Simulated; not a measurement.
Reactions of `CSC(F)[SiH3]`.

Computed with an electronic-structure code on PBE0-D4/def2-TZVP structures; ΔE is electronic, products minus reactants. CBS: MP2 limit from def2 TZ/QZ plus the TZ coupled-cluster correction, frozen cores. This one scheme is used for every species. Elements past krypton have def2 core potentials. For Ge, Te, Zr outer-core shells are correlated without core-valence functions, which leaves a few kJ/mol of doubt a bond. Scalar relativity is left out up to krypton. Each species was taken in one conformer, which may not be the lowest.

(1) Order these by ΔE at CCSD(T)/CBS, lowest first. (An estimate is asked.)
A. `CSC(F)[SiH3]` + H₂Te → `FC([SiH3])[TeH]` + CH₃SH
B. `CSC(F)[SiH3]` + `B[CH](C)[GeH3]` → `B[CH]([SiH3])[GeH3]` + `CSC(C)F`
C. `CSC(F)[SiH3]` + `C[C]1=[CH][GeH2]1` → `[SiH3][C]1=[CH][GeH2]1` + `CSC(C)F`
D. `CSC(F)[SiH3]` + `O[Si](O)(F)Cl` → `O[Si](F)(Cl)O[SiH3]` + `CSCF`
E. `CSC(F)[SiH3]` + `CS[Si]O` → `CS[Si]O[SiH3]` + `CSCF`
F. `CSC(F)[SiH3]` + `[OH][Zr]([OH])([Cl])[c]1ccccc1` → `C[O][Zr]([OH])([Cl])[c]1ccccc1` + `FC([SiH3])S`

Largest T1 diagnostic: 0.015, for `C[O][Zr]([OH])([Cl])[c]1ccccc1`.

## Answers

(1) D (-1.25 eV), E (-1.13 eV), B (-0.56 eV), C (-0.39 eV), A (+0.02 eV), F (+0.43 eV).

Wall times of runs on species here: PBE0-D4/def2-TZVP vibrational analysis (6 runs), 1.5 s to 2.8 min each. They ran on 2 to 4 threads of various AMD EPYC, Arm Neoverse and Intel Xeon processors (where recorded). Some shared hosts; development build.
